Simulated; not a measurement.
Values are calculated unless marked as measured or tabulated.
Neutral germanium, 32 electrons, occupied as [Ar] 3d10 4s2 4p2. Code: a radial shooting solver on a logarithmic mesh with Libxc functionals. Model: Dirac Kohn-Sham, exchange-only LDA, spin-unpolarised, spherical densities, point nucleus; open shells are shared between the two j in proportion to 2j + 1.

Normalised radial functions P(r) = r R(r) (large component), r in bohr:

r,4p1/2,5s1/2
0.009019,0.0066,0.0174
0.01058,0.0087,0.0192
0.01242,0.0114,0.0210
0.01458,0.0149,0.0226
0.0171,0.0193,0.0240
0.02007,0.0250,0.0249
0.02356,0.0321,0.0252
0.02764,0.0409,0.0245
0.03244,0.0516,0.0226
0.03807,0.0642,0.0193
0.04467,0.0787,0.0144
0.05242,0.0946,0.0076
0.06152,0.1112,-0.0009
0.07219,0.1271,-0.0108
0.08472,0.1402,-0.0212
0.09942,0.1479,-0.0312
0.1167,0.1469,-0.0390
0.1369,0.1338,-0.0429
0.1607,0.1058,-0.0410
0.1886,0.0614,-0.0321
0.2213,0.0019,-0.0160
0.2576,-0.0644,0.0047
0.3023,-0.1363,0.0292
0.3547,-0.1988,0.0516
0.4163,-0.2389,0.0664
0.4885,-0.2449,0.0687
0.5733,-0.2101,0.0559
0.6727,-0.1340,0.0284
0.7895,-0.0233,-0.0100
0.9265,0.1104,-0.0531
1.087,0.2520,-0.0931
1.276,0.3855,-0.1223
1.497,0.4966,-0.1342
1.757,0.5739,-0.1246
2.062,0.6107,-0.0924
2.42,0.6057,-0.0399
2.839,0.5631,0.0278
3.332,0.4917,0.1035
3.91,0.4029,0.1786
4.589,0.3086,0.2450
5.385,0.2197,0.2952
6.319,0.1442,0.3245
7.357,0.0888,0.3310
8.633,0.0482,0.3171
10.13,0.0233,0.2861
11.89,0.0098,0.2443
13.95,0.0036,0.1978
16.37,0.0011,0.1519
19.21,0.0003,0.1105
22.55,0.0001,0.0757
26.46,0.0000,0.0484
31.05,0.0000,0.0287
36.44,0.0000,0.0155

4p1/2: eigenvalue -3.216 eV, 2 radial nodes at r = 0.222, 0.813 bohr, <r> = 2.93 bohr, 90 % of the charge inside 4.67 bohr. 5s1/2 (empty): eigenvalue -0.178 eV, 4 radial nodes at r = 0.0605, 0.249, 0.759, 2.67 bohr, <r> = 10.1 bohr, 90 % of the charge inside 16.5 bohr.

The calculation behind this took 0.14 s (wall time) on one thread (processor not recorded).
